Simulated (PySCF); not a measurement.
# How methods differ on the ionisation energy of U⁶⁵⁺

U⁶⁵⁺ [Ar] 3d9 (2D) → U⁶⁶⁺ [Ar] 3d8 (3F), as a difference of total energies. Calculation: PySCF 2.14, in an even-tempered Gaussian basis (17 s from 19 bohr⁻², ratio 2.5; 13 p from 25 bohr⁻², ratio 2.5; 7 d from 25 bohr⁻², ratio 2.5; 4 f from 100 bohr⁻², ratio 2.7; 3 g from 150 bohr⁻², ratio 2.7); the spin-free X2C one-electron Hamiltonian (Gaussian nucleus). Correlated levels: outer shells: [Ne] frozen; virtual orbitals above 40 to 60 times the deepest correlated orbital energy dropped. The calculations carry no spin-orbit coupling.

```csv
method,ionisation energy (eV)
UHF,7635.0
LDA,7633.7
PBE,7632.3
PBE0,7633.6
r2SCAN,7632.1
TPSSh,7631.1
B97-3,7634.4
MP2 (outer shells),7636.8
SCS-MP2 (outer shells),7636.5
```

Spin-orbit coupling is strong in these open shells (close to jj coupling). The scalar numbers leave it out and a first-order estimate fails, so it can dominate the gap to the real levels.

Breit and QED terms and the two-electron picture change are absent.

For comparison: 7550 ± 30 eV (theoretical estimate listed by NIST; NIST Atomic Spectra Database, ionization energies).
